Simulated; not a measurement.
Task: The table gives one normalised radial function P(r) = r R(r) (large component) of Pa38+ in [Kr] 4d10 4f7 (r in bohr). All-electron calculation, Dirac Kohn-Sham, LB94 model potential, spin-unpolarised, spherical densities, finite nucleus; open shells fill j = l - 1/2 first; Fermi nuclear charge, rms radius 5.6995 fm. Program: a radial shooting solver on a logarithmic mesh with Libxc functionals.

r	P
0.0007009	0.2319
0.000891	0.2719
0.001142	0.3184
0.001452	0.3678
0.001845	0.4203
0.002346	0.4735
0.002982	0.5237
0.003821	0.5658
0.004858	0.5881
0.006176	0.5803
0.007851	0.5279
0.009981	0.4154
0.01269	0.2306
0.01626	-0.0378
0.02067	-0.3507
0.02628	-0.6592
0.0334	-0.8659
0.04246	-0.8469
0.05441	-0.4853
0.06917	0.1746
0.08794	0.9072
0.1118	1.2897
0.1421	0.9280
0.1821	-0.2242
0.2315	-1.4933
0.2943	-2.1190
0.3741	-1.8174
0.4756	-1.0265
0.6095	-0.3560
0.7748	-0.0746
0.985	-0.0082

Which n and l does it have? It may be an empty orbital.

Result: n = 4, l = 0: the number of nodes gives n - l - 1 = 3, the rise at small r points to l (this Dirac orbital starts outside the nucleus as r^gamma with gamma = sqrt((l + 1)^2 - (Z/c)^2) = 0.75; the j = 1/2 orbital of l + 1 starts with the same power, but with a smaller coefficient, and then steepens), and the extent must fit the shell. The curve is that of 4s1/2. 4s1/2: eigenvalue -2672.4 eV, 3 radial nodes at r = 0.0158, 0.0654, 0.175 bohr, <r> = 0.316 bohr, 90 % of the charge inside 0.450 bohr.

Timing: the run behind this took 0.12 s of wall time on one thread (processor not recorded).
